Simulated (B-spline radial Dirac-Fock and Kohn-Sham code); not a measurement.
# Mt¹³⁺: N7-O45O45 lines in intermediate coupling

System: Mt¹³⁺, 1s2 2s2 2p6 3s2 3p6 3d10 4s2 4p6 4d10 4f14 5s2 5p6 5d10 5f10 6s2 6p6 (tabulated as the ground configuration, which this calculation does not bear out).

Model: ΔSCF Dirac-Fock with Breit, self-energy and vacuum polarisation, finite nucleus, configuration average. Program: a radial finite-basis atomic code. The two-hole levels come from diagonalising the Coulomb interaction among the jj configurations; intensities are independent-particle Coulomb rates. Kinetic energies are from the vacuum level. No correlation. Open outer shells are spectators and are not coupled to the holes.

```csv
kinetic energy (eV),J,leading jj holes (weight),leading LS term (weight),intensity (%)
82.32,0,O4O4 (0.99),³P0 (0.51),0.9
89.59,2,O4O4 (1.00),³F2 (0.61),2.8
113.1,4,O4O5 (0.99),¹G4 (0.85),41.8
113.7,1,O4O5 (1.00),³P1 (1.00),1.7
114.9,2,O4O5 (1.00),³P2 (0.51),7.3
117.7,3,O4O5 (1.00),³F3 (1.00),7.7
135.1,0,O5O5 (0.99),¹S0 (0.51),0.4
141.0,2,O5O5 (1.00),¹D2 (0.49),13.0
143.6,4,O5O5 (0.99),³F4 (0.85),24.3
```

The strongest line, by its leading LS label ¹G4, lies at 113.1 eV. The mean weight of the leading component is 1.00 in jj and 0.70 in LS coupling, so jj labels describe these levels better.
